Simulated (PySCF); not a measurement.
Isomers of C7H6O2.

All values: PBE0/pcSseg-1 (PySCF) at GFN2-xTB geometries, gas phase, one conformer each.

(1) Rank by dipole moment, lowest first.
A. `CC#CC1=COC=CO1`
B. `[O:1]=[CH:2][O:3][c:4]1[cH:5][cH:6][cH:7][cH:8][cH:9]1` with O1–C2–O3–C4 0°, C2–O3–C4–C5 -89°
C. `[CH:1]#[C:2][C@:3]1([CH3:4])[CH:5]=[C:6]1[O:7][CH:8]=[O:9]` with C5–C6–O7–C8 0°, C6–O7–C8–O9 1°
D. `CC=C=C=C1COC1=O`
E. `[O:1]=[C:2]([OH:3])[c:4]1[cH:5][cH:6][cH:7][cH:8][cH:9]1` with O1–C2–O3–H 0°, O1–C2–C4–C5 0°
F. `CC1=CC(=O)C(=O)C=C1` (4-methyl-o-benzoquinone)

(2) Rank by the lowest IAO charge on any atom, lowest value first.
A. `[CH2:1]=[C:2]1[CH:3]=[CH:4][CH:5]=[C:6]1[C:7](=[O:8])[OH:9]` with C5–C6–C7–O8 0°, C6–C7–O9–H 180°
B. `[CH:1]#[C:2][C@:3]1([CH3:4])[CH:5]=[C:6]1[O:7][CH:8]=[O:9]` with C5–C6–O7–C8 0°, C6–O7–C8–O9 1°
C. `[CH2:1]=[C:2]=[C:3]=[C:4]([CH:5]=[CH2:6])[C:7](=[O:8])[OH:9]` with C3–C4–C5–C6 179°, C3–C4–C7–O8 -178°, C4–C7–O9–H 180°
D. `[CH3:1][C:2]#[C:3][c:4]1[cH:5][cH:6][c:7]([OH:8])[o:9]1` with C6–C7–O8–H 180°

(3) Rank by LUMO energy, highest first.
A. `[CH:1]#[C:2][C@:3]1([CH3:4])[CH:5]=[C:6]1[O:7][CH:8]=[O:9]` with C5–C6–O7–C8 0°, C6–O7–C8–O9 1°
B. `[CH:1]#[C:2][c:3]1[c:4]([O:5][CH2:6][CH3:7])[c:8]1=[O:9]` with C3–C4–O5–C6 3°, C4–O5–C6–C7 75°
C. `[CH3:1][C:2]#[C:3][c:4]1[cH:5][cH:6][c:7]([OH:8])[o:9]1` with C6–C7–O8–H 180°
D. 4-methyl-o-benzoquinone (`CC1=CC(=O)C(=O)C=C1`)
E. `[CH2:1]=[C:2]1[CH:3]=[CH:4][CH:5]=[C:6]1[C:7](=[O:8])[OH:9]` with C5–C6–C7–O8 0°, C6–C7–O9–H 180°
F. `C1=C[C@@H](C#CC)C(O1)=O`

## Answers

(1) A (0.93 D), C (1.16 D), B (1.80 D), E (2.04 D), D (5.65 D), F (6.24 D).

(2) A (-0.494 e), C (-0.477 e), D (-0.457 e), B (-0.429 e).

(3) C (-0.24 eV), F (-0.68 eV), A (-0.94 eV), B (-1.53 eV), E (-2.58 eV), D (-3.65 eV).

All values together:

```
             SMILES  μ (D)  HOMO (eV)  LUMO (eV)  lowest IAO charge (e)  highest IAO charge (e)  lowest Hirshfeld charge (e)  highest Hirshfeld charge (e)
  C=C1C=CC=C1C(=O)O   2.73      -6.86      -2.58             -0.494 (O)              +0.518 (C)                   -0.285 (O)                    +0.195 (C)
     O=C(O)c1ccccc1   2.04      -7.71      -1.48             -0.485 (O)              +0.524 (C)                   -0.272 (O)                    +0.205 (C)
     CC#Cc1ccc(O)o1   1.33      -5.68      -0.24             -0.457 (O)            +0.379 (C/H)                   -0.177 (O)                    +0.191 (H)
C#C[C@]1(C)C=C1OC=O   1.16      -7.48      -0.94             -0.429 (C)              +0.408 (C)                   -0.229 (O)                    +0.191 (C)
     CC#CC1=COC=CO1   0.93      -5.50      -0.72             -0.437 (C)              +0.184 (H)                   -0.113 (O)                    +0.066 (H)
 C=C=C=C(C=C)C(=O)O   2.30      -6.77      -2.68             -0.477 (O)              +0.526 (C)                   -0.247 (O)                    +0.210 (C)
 C#CC1=CC[C@H]1OC=O   2.26      -7.23      -1.18             -0.446 (O)              +0.404 (C)                   -0.254 (O)                    +0.177 (C)
CC#C[C@@H]1C=COC1=O   3.92      -7.38      -0.68             -0.437 (C)              +0.535 (C)                   -0.246 (O)                    +0.220 (C)
    CC=C=C=C1COC1=O   5.65      -7.34      -2.51             -0.420 (C)              +0.523 (C)                   -0.253 (O)                    +0.190 (C)
       O=COc1ccccc1   1.80      -7.54      -0.53             -0.431 (O)              +0.403 (C)                   -0.256 (O)                    +0.177 (C)
    C#Cc1c(OCC)c1=O   6.15      -7.15      -1.53             -0.437 (O)              +0.374 (C)                   -0.275 (O)                    +0.118 (C)
CC1=CC(=O)C(=O)C=C1   6.24      -7.29      -3.65             -0.427 (C)              +0.312 (C)                   -0.206 (O)                    +0.139 (C)
```

Conformers: `[CH2:1]=[C:2]1[CH:3]=[CH:4][CH:5]=[C:6]1[C:7](=[O:8])[OH:9]` with C5–C6–C7–O8 0°, C6–C7–O9–H 180°; `[O:1]=[C:2]([OH:3])[c:4]1[cH:5][cH:6][cH:7][cH:8][cH:9]1` with O1–C2–O3–H 0°, O1–C2–C4–C5 0°; `[CH3:1][C:2]#[C:3][c:4]1[cH:5][cH:6][c:7]([OH:8])[o:9]1` with C6–C7–O8–H 180°; `[CH:1]#[C:2][C@:3]1([CH3:4])[CH:5]=[C:6]1[O:7][CH:8]=[O:9]` with C5–C6–O7–C8 0°, C6–O7–C8–O9 1°; `[CH2:1]=[C:2]=[C:3]=[C:4]([CH:5]=[CH2:6])[C:7](=[O:8])[OH:9]` with C3–C4–C5–C6 179°, C3–C4–C7–O8 -178°, C4–C7–O9–H 180°; `[CH:1]#[C:2][C:3]1=[CH:4][CH2:5][C@H:6]1[O:7][CH:8]=[O:9]` with C5–C6–O7–C8 -141°, C6–O7–C8–O9 1°; `[O:1]=[CH:2][O:3][c:4]1[cH:5][cH:6][cH:7][cH:8][cH:9]1` with O1–C2–O3–C4 0°, C2–O3–C4–C5 -89°; `[CH:1]#[C:2][c:3]1[c:4]([O:5][CH2:6][CH3:7])[c:8]1=[O:9]` with C3–C4–O5–C6 3°, C4–O5–C6–C7 75°.

Run times: 12 timed runs behind this (PBE0/pcSseg-1 NMR shielding; inputs of 15 atoms) needed 20 to 68 s of wall time each (median 41 s), on one thread of various Arm Neoverse and Intel Xeon processors (where recorded). Some hosts were shared with other jobs, which can slow a run.
